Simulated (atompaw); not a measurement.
# Logarithmic derivatives: Th, PAW (atompaw)

```
Element                 : Th
Generator               : atompaw 4.2.0.5
Type                    : PAW
Functional              : PBEsol
Relativity              : scalar-relativistic
Frozen core             : [Xe] 4f14 5d10 6s2
Valence charge          : 10
Reference configuration : 5f0 6p6 6d2 7s2 7p0
Partial waves           : 7s (bound): rc 3.00 bohr; 7s channel at 4.75 Ry: rc 2.75 bohr; 6p (bound): rc 2.35 bohr; 7p (bound, empty): rc 3.00 bohr; 6d (bound): rc 3.00 bohr; 6d channel at 2.7 Ry: rc 3.00 bohr; 5f (bound, empty): rc 1.80 bohr; 5f channel at 3.15 Ry: rc 3.00 bohr
Local potential         : troulliermartins scheme with l = 4 at 1 Ry, radius 2.55 bohr
Core correction         : smooth core density matched at 2.45 bohr
Augmentation charge     : sinc compensation charge, radius 2.90 bohr; PAW radius 3.00 bohr; waves and projectors: modrrkj vanderbiltortho
```

The phase is arctan(r·u′/u) with u = r·R(r), unwrapped; energies in Ry, scanned from -4 to 5 Ry. A pole is an energy at which the radial function vanishes at the test radius. The pseudo phase is shifted by a multiple of π to meet the all-electron one at the reference energy, and phase errors are pseudo minus all-electron; the curves can meet again beyond the range given. Levels narrower than the energy grid can be missing from the lists of poles.

```json
{"channel": "s", "radius (bohr)": "3.02", "reference energy (Ry)": "-0.33", "poles, all-electron": "-3.30, 2.64", "poles, pseudo": "3.41", "unbroken range about the reference energy with phases within 0.05 rad": "-0.6 to -0.2", "phase error 1 Ry above the reference energy (rad)": "+0.302"}
{"channel": "p", "radius (bohr)": "3.02", "reference energy (Ry)": "-0.09", "poles, all-electron": "-1.44, 4.41", "poles, pseudo": "-1.44, 3.14", "unbroken range about the reference energy with phases within 0.05 rad": "below 1.1", "phase error 1 Ry above the reference energy (rad)": "-0.015"}
{"channel": "d", "radius (bohr)": "3.02", "reference energy (Ry)": "-0.23", "poles, all-electron": "0.86", "poles, pseudo": "0.74, 4.74", "unbroken range about the reference energy with phases within 0.05 rad": "below 1.5", "phase error 1 Ry above the reference energy (rad)": "-0.028"}
{"channel": "f", "radius (bohr)": "3.02", "reference energy (Ry)": "-0.28", "poles, all-electron": "-0.13, 3.96", "poles, pseudo": "-0.11, 4.13", "unbroken range about the reference energy with phases within 0.05 rad": "-0.3 to 0.2", "phase error 1 Ry above the reference energy (rad)": "+0.100"}
```

Note: ghost state, extra bound levels that the all-electron valence spectrum of the same l lacks: s at -88.6 eV. A true bound ghost makes a file unfit for plane-wave use.

Phases in the p channel:

```json
{"E (Ry)": "-4.00", "all-electron": "1.374", "pseudo": "1.373"}
{"E (Ry)": "-3.76", "all-electron": "1.363", "pseudo": "1.363"}
{"E (Ry)": "-3.52", "all-electron": "1.350", "pseudo": "1.350"}
{"E (Ry)": "-3.28", "all-electron": "1.335", "pseudo": "1.334"}
{"E (Ry)": "-3.04", "all-electron": "1.313", "pseudo": "1.313"}
{"E (Ry)": "-2.80", "all-electron": "1.284", "pseudo": "1.283"}
{"E (Ry)": "-2.56", "all-electron": "1.236", "pseudo": "1.235"}
{"E (Ry)": "-2.32", "all-electron": "1.142", "pseudo": "1.141"}
{"E (Ry)": "-2.08", "all-electron": "0.851", "pseudo": "0.850"}
{"E (Ry)": "-1.84", "all-electron": "-0.725", "pseudo": "-0.726"}
{"E (Ry)": "-1.60", "all-electron": "-1.449", "pseudo": "-1.450"}
{"E (Ry)": "-1.36", "all-electron": "-1.606", "pseudo": "-1.606"}
{"E (Ry)": "-1.12", "all-electron": "-1.678", "pseudo": "-1.678"}
{"E (Ry)": "-0.88", "all-electron": "-1.726", "pseudo": "-1.727"}
{"E (Ry)": "-0.64", "all-electron": "-1.767", "pseudo": "-1.767"}
{"E (Ry)": "-0.40", "all-electron": "-1.807", "pseudo": "-1.807"}
{"E (Ry)": "-0.16", "all-electron": "-1.851", "pseudo": "-1.851"}
{"E (Ry)": "0.08", "all-electron": "-1.904", "pseudo": "-1.904"}
{"E (Ry)": "0.32", "all-electron": "-1.975", "pseudo": "-1.976"}
{"E (Ry)": "0.56", "all-electron": "-2.078", "pseudo": "-2.080"}
{"E (Ry)": "0.80", "all-electron": "-2.244", "pseudo": "-2.252"}
{"E (Ry)": "1.04", "all-electron": "-2.540", "pseudo": "-2.570"}
{"E (Ry)": "1.28", "all-electron": "-3.059", "pseudo": "-3.141"}
{"E (Ry)": "1.52", "all-electron": "-3.663", "pseudo": "-3.768"}
{"E (Ry)": "1.76", "all-electron": "-4.058", "pseudo": "-4.146"}
{"E (Ry)": "2.00", "all-electron": "-4.273", "pseudo": "-4.348"}
{"E (Ry)": "2.24", "all-electron": "-4.399", "pseudo": "-4.469"}
{"E (Ry)": "2.48", "all-electron": "-4.480", "pseudo": "-4.551"}
{"E (Ry)": "2.72", "all-electron": "-4.536", "pseudo": "-4.614"}
{"E (Ry)": "2.96", "all-electron": "-4.578", "pseudo": "-4.670"}
{"E (Ry)": "3.20", "all-electron": "-4.611", "pseudo": "-4.728"}
{"E (Ry)": "3.44", "all-electron": "-4.638", "pseudo": "-4.806"}
{"E (Ry)": "3.68", "all-electron": "-4.660", "pseudo": "-4.963"}
{"E (Ry)": "3.92", "all-electron": "-4.679", "pseudo": "-5.701"}
{"E (Ry)": "4.16", "all-electron": "-4.696", "pseudo": "-7.325"}
{"E (Ry)": "4.40", "all-electron": "-4.712", "pseudo": "-7.602"}
{"E (Ry)": "4.64", "all-electron": "-4.727", "pseudo": "-7.694"}
{"E (Ry)": "4.88", "all-electron": "-4.741", "pseudo": "-7.743"}
```

Run time: the atompaw run behind this took 15 s of wall time on one thread (processor not recorded).
